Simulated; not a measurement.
The astatine ion At32+, 53 electrons, occupied as [Kr] 4d10 4f7 (the NIST ground configuration). Method: Dirac Kohn-Sham, PBEsol, spin-unpolarised, spherical densities, point nucleus; open shells fill j = l - 1/2 first; computed with a radial shooting solver on a logarithmic mesh with Libxc functionals.

Normalised radial functions P(r) = r R(r) (large component), r in bohr:

r            4d5/2
0.0007654   0.0000
0.0008769   0.0000
0.0009966   0.0000
0.001133    0.0000
0.001287    0.0000
0.001463    0.0001
0.001663    0.0001
0.001905    0.0002
0.002165    0.0002
0.002461    0.0003
0.002797    0.0005
0.003179    0.0007
0.003613    0.0010
0.00414     0.0014
0.004705    0.0020
0.005348    0.0029
0.006078    0.0041
0.006908    0.0059
0.007851    0.0083
0.008995    0.0120
0.01022     0.0169
0.01162     0.0237
0.01321     0.0330
0.01501     0.0457
0.0172      0.0642
0.01954     0.0877
0.02221     0.1187
0.02525     0.1591
0.02869     0.2110
0.03261     0.2762
0.03736     0.3619
0.04246     0.4588
0.04826     0.5707
0.05485     0.6942
0.06234     0.8231
0.07085     0.9468
0.08118     1.0557
0.09226     1.1167
0.1049      1.1148
0.1192      1.0281
0.1355      0.8396
0.1552      0.5206
0.1764      0.1191
0.2005     -0.3503
0.2278     -0.8388
0.259      -1.2847
0.2943     -1.6254
0.3372     -1.8171
0.3832     -1.8151
0.4356     -1.6500
0.495      -1.3660
0.5626     -1.0259
0.6395     -0.6938
0.7326     -0.4036
0.8327     -0.2124
0.9464     -0.0966
1.076      -0.0373
1.222      -0.0119
1.389      -0.0031
1.592      -0.0006
1.809      -0.0001
2.056      0.0000

4d5/2: eigenvalue -1486.6 eV, 1 radial node at r = 0.182 bohr, <r> = 0.382 bohr, 90 % of the charge inside 0.560 bohr.

Timing: the run behind this took 0.15 s of wall time on one thread (processor not recorded).
